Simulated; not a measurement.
Species: Xe XLIII. Configuration: [Ne] 3s2. Calculated with a radial shooting solver on a logarithmic mesh with Libxc functionals: scalar-relativistic Kohn-Sham, BLYP, spin-polarised, spherical densities, finite nucleus; Fermi nuclear charge, rms radius 4.7859 fm.

Local quantities along the radius. ELF = 1/(1 + alpha^2) is the electron localisation function; alpha = (tau - tau_W)/tau_unif compares the Pauli kinetic energy density with that of the uniform gas (summed over spins). tau is taken from the large components.

```
   r/bohr * ELF (the largest magnitude, 1, reaches the edge; | marks zero)
 0.001598 |                                                      *
 0.001983 |                                                      *
 0.002461 |                                                      *
 0.003055 |                                                      *
 0.003791 |                                                      *
 0.004743 |                                                      *
 0.005886 |                                                      *
 0.007306 |                                                      *
 0.009067 |                                                      *
  0.01125 |                                                      *
  0.01397 |                                                     *
  0.01733 |                                                    *
  0.02169 |                                              *
  0.02691 |                                  *
   0.0334 |                    *
  0.04146 |               *
  0.05145 |                     *
  0.06386 |                                   *
  0.07925 |                                            *
  0.09915 |                                               *
   0.1231 |                                          *
   0.1527 |                     *
   0.1895 |     *
   0.2352 |             *
    0.292 |                                              *
   0.3624 |                                                     *
   0.4533 |                                                      *
   0.5626 |                                                      *
   0.6983 |                                                      *
   0.8667 |                                                      *
```

On this mesh the ELF has minima near r = 0.041, 0.19 bohr, which separate the shells, and maxima near 0.099 (0.87).

Run time: the calculation behind this took 0.09 s of wall time on one thread (processor not recorded).
